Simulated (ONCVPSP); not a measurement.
# Transferability test, ONCV potential for Zn

| Property | Result |
| --- | --- |
| Element | Zn |
| Generator | ONCVPSP 4.0.1 |
| Type | optimised norm-conserving Vanderbilt (ONCV) |
| Functional | PBE |
| Relativity | scalar-relativistic |
| Frozen core | [Ne] |
| Valence charge | 20 |
| Reference configuration | 3s2 3p6 3d10 4s1.5 4p0.5 |
| Partial waves | 3s+4s: rc 1.05 bohr, ncon 4, nbas 8, qcut 9.9 1/bohr, 3 projectors, debl 2.1 Ha; 3p+4p: rc 1.40 bohr, ncon 4, nbas 9, qcut 8.2 1/bohr, 3 projectors, debl 2.8 Ha; 3d: rc 1.05 bohr, ncon 4, nbas 9, qcut 16.3 1/bohr, local |
| Local potential | the d channel |
| Core correction | Teter function fitted to the true core (icmod 2), fcfact 0.6 |

Energies are relative to the spin-unpolarised reference configuration 3s2 3p6 3d10 4s1.5 4p0.5; without spin polarisation the order of configurations can differ from experiment. Not all tests gave a result: 1 of 4 tests not solved or not reliable.

| valence configuration | charge | ΔE all-electron (eV) | error AE − PS (meV) |
| --- | --- | --- | --- |
| 3s2 3p6 3d10 4s2 4p0 | 0 | -2.487 | +0.3 |
| 3s2 3p6 3d10 4s1 4p0 | +1 | 7.402 | -0.7 |
| 3s2 3p6 3d10 4s0 4p1 | +1 | 13.726 | -0.8 |

Levels in the configuration 3s2 3p6 3d10 4s1 4p0:

| level | all-electron (eV) | pseudo (eV) |
| --- | --- | --- |
| 3s | -138.900 | -138.893 |
| 3p | -93.085 | -93.090 |
| 3d | -19.761 | -19.761 |
| 4s | -13.998 | -13.997 |

Run time: the ONCVPSP run behind this took 3.8 s (wall time) on one thread (processor not recorded).
